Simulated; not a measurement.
In(NHMe2)H3 (C₂H₁₀InN). Charge 0, multiplicity 1. Geometry PBE-D4/def2-SVP.

```csv
atom,x (Å),y (Å),z (Å)
In1,-0.661,1.914,0.504
N2,-0.280,-0.418,0.000
C3,0.692,-1.007,0.931
C4,0.087,-0.597,-1.411
H5,-1.202,-0.846,0.163
H6,0.337,-0.876,1.971
H7,1.659,-0.476,0.831
H8,0.864,-2.091,0.736
H9,0.241,-1.668,-1.678
H10,-0.703,-0.170,-2.058
H11,1.028,-0.047,-1.614
H12,-1.113,1.679,2.185
H13,-1.923,2.165,-0.692
H14,0.975,2.436,0.131
```

In the def2 sets In takes a core potential; there is no spin–orbit coupling.

Question: Estimate the orbital energies around the gap (eV) with PBE-D4/def2-SVP, PBE-D4/def2-TZVPD, r2SCAN-D4/def2-TZVP, B97M-V/def2-TZVP, B97M-V/def2-TZVPD.

Answer: 
```json
{"orbital": "HOMO−9", "PBE-D4/def2-SVP": "-13.01", "PBE-D4/def2-TZVPD": "-13.06", "r2SCAN-D4/def2-TZVP": "-13.53", "B97M-V/def2-TZVP": "-13.67", "B97M-V/def2-TZVPD": "-13.67"}
{"orbital": "HOMO−8", "PBE-D4/def2-SVP": "-11.97", "PBE-D4/def2-TZVPD": "-12.03", "r2SCAN-D4/def2-TZVP": "-12.47", "B97M-V/def2-TZVP": "-12.57", "B97M-V/def2-TZVPD": "-12.57"}
{"orbital": "HOMO−7", "PBE-D4/def2-SVP": "-11.69", "PBE-D4/def2-TZVPD": "-11.71", "r2SCAN-D4/def2-TZVP": "-12.10", "B97M-V/def2-TZVP": "-12.22", "B97M-V/def2-TZVPD": "-12.22"}
{"orbital": "HOMO−6", "PBE-D4/def2-SVP": "-10.10", "PBE-D4/def2-TZVPD": "-10.16", "r2SCAN-D4/def2-TZVP": "-10.54", "B97M-V/def2-TZVP": "-10.65", "B97M-V/def2-TZVPD": "-10.65"}
{"orbital": "HOMO−5", "PBE-D4/def2-SVP": "-9.75", "PBE-D4/def2-TZVPD": "-9.81", "r2SCAN-D4/def2-TZVP": "-10.14", "B97M-V/def2-TZVP": "-10.26", "B97M-V/def2-TZVPD": "-10.26"}
{"orbital": "HOMO−4", "PBE-D4/def2-SVP": "-9.57", "PBE-D4/def2-TZVPD": "-9.61", "r2SCAN-D4/def2-TZVP": "-9.95", "B97M-V/def2-TZVP": "-10.09", "B97M-V/def2-TZVPD": "-10.09"}
{"orbital": "HOMO−3", "PBE-D4/def2-SVP": "-9.40", "PBE-D4/def2-TZVPD": "-9.48", "r2SCAN-D4/def2-TZVP": "-9.80", "B97M-V/def2-TZVP": "-9.78", "B97M-V/def2-TZVPD": "-9.78"}
{"orbital": "HOMO−2", "PBE-D4/def2-SVP": "-6.79", "PBE-D4/def2-TZVPD": "-6.88", "r2SCAN-D4/def2-TZVP": "-7.14", "B97M-V/def2-TZVP": "-7.35", "B97M-V/def2-TZVPD": "-7.35"}
{"orbital": "HOMO−1", "PBE-D4/def2-SVP": "-6.04", "PBE-D4/def2-TZVPD": "-6.15", "r2SCAN-D4/def2-TZVP": "-6.42", "B97M-V/def2-TZVP": "-6.53", "B97M-V/def2-TZVPD": "-6.54"}
{"orbital": "HOMO", "PBE-D4/def2-SVP": "-6.03", "PBE-D4/def2-TZVPD": "-6.13", "r2SCAN-D4/def2-TZVP": "-6.41", "B97M-V/def2-TZVP": "-6.52", "B97M-V/def2-TZVPD": "-6.53"}
{"orbital": "LUMO", "PBE-D4/def2-SVP": "-0.69", "PBE-D4/def2-TZVPD": "-1.11", "r2SCAN-D4/def2-TZVP": "-0.52", "B97M-V/def2-TZVP": "-0.91", "B97M-V/def2-TZVPD": "-1.05"}
{"orbital": "LUMO+1", "PBE-D4/def2-SVP": "0.65", "PBE-D4/def2-TZVPD": "-0.36", "r2SCAN-D4/def2-TZVP": "0.81", "B97M-V/def2-TZVP": "0.36", "B97M-V/def2-TZVPD": "-0.27"}
{"orbital": "LUMO+2", "PBE-D4/def2-SVP": "0.83", "PBE-D4/def2-TZVPD": "-0.07", "r2SCAN-D4/def2-TZVP": "0.95", "B97M-V/def2-TZVP": "0.44", "B97M-V/def2-TZVPD": "0.02"}
{"orbital": "LUMO+3", "PBE-D4/def2-SVP": "1.17", "PBE-D4/def2-TZVPD": "0.12", "r2SCAN-D4/def2-TZVP": "1.29", "B97M-V/def2-TZVP": "0.77", "B97M-V/def2-TZVPD": "0.24"}
{"orbital": "LUMO+4", "PBE-D4/def2-SVP": "1.34", "PBE-D4/def2-TZVPD": "0.19", "r2SCAN-D4/def2-TZVP": "1.51", "B97M-V/def2-TZVP": "0.87", "B97M-V/def2-TZVPD": "0.28"}
{"orbital": "LUMO+5", "PBE-D4/def2-SVP": "1.95", "PBE-D4/def2-TZVPD": "0.72", "r2SCAN-D4/def2-TZVP": "2.09", "B97M-V/def2-TZVP": "1.64", "B97M-V/def2-TZVPD": "0.83"}
```

Wall time of the runs with 14 atoms in the input: PBE-D4/def2-SVP single point, 1.4 s; PBE-D4/def2-TZVPD single point, 3.4 s; r2SCAN-D4/def2-TZVP single point, 4.6 s; B97M-V/def2-TZVP single point, 11 s; B97M-V/def2-TZVPD single point, 15 s. They ran on 4 threads of Arm Neoverse V1. Launch command: `dft run in.yaml --threads 4 --pin off --events-out ev --progress --plain --max-ram 4787MiB`. The times give a sense of scale, and aren't a controlled comparison. The hosts were shared, so the times are rough. The program was a development build.
